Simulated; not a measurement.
A geometry optimisation was started from the structure below. SbF5 (intended: SMILES [F][Sb]([F])([F])([F])[F]), positions of Sb1 and F2 exchanged.

```xyz
6

Sb     1.2717    -0.7726     1.1694
F     -0.0006     0.0006     0.0026
F     -1.2782     0.7800    -1.1565
F      0.2571     1.6885     0.8471
F      1.0718    -0.4779    -1.4951
F     -1.3219    -1.2186     0.6326
```
Charge 0, spin multiplicity 1.

Method: B3LYP (VWN5)/def2-TZVP with def2 ECPs, restricted.

After 35 energy evaluations the energy has fallen by 302.7 kcal/mol and it ends as a complex of F3Sb + F2 (closest contact F2···F4 2.7 Å), SMILES FF.[F][Sb]([F])[F]. Against the start: No longer counted as bonds: Sb1–F2 (1.89 → 4.42 Å). Newly counted as bonds: Sb1–F4 (2.68 → 1.91 Å), Sb1–F5 (2.69 → 1.90 Å), Sb1–F6 (2.69 → 1.90 Å), F2–F3 (1.89 → 1.40 Å). The end point (Cs): very flat minimum (lowest mode 9i cm⁻¹; its symmetry is not resolved).

Final geometry:
```xyz
6

Sb     1.4446    -0.8078     1.3296
F     -1.4396     1.5283    -1.0751
F     -2.3994     1.9889    -1.9833
F      0.4208     0.6692     0.6972
F      2.0045    -1.3748    -0.3975
F     -0.0311    -2.0038     1.4292
```

Another start of this set ends 91.1 kcal/mol lower at this level (the intended structure, SMILES [F][Sb]([F])([F])([F])[F]; D3h). Distances between the pieces and their soft modes are only loosely converged. Bonds are judged by distance (1.2 times the sum of covalent radii, 1.32 for bridging hydrogen, 1.5 where pieces are held stiffly; atoms across a flat four-ring of two O, N, S or halogen bridges, and doubly bridged s-block atoms, are not joined).

The first relaxation and Hessian took around 8 core-minutes (rough).
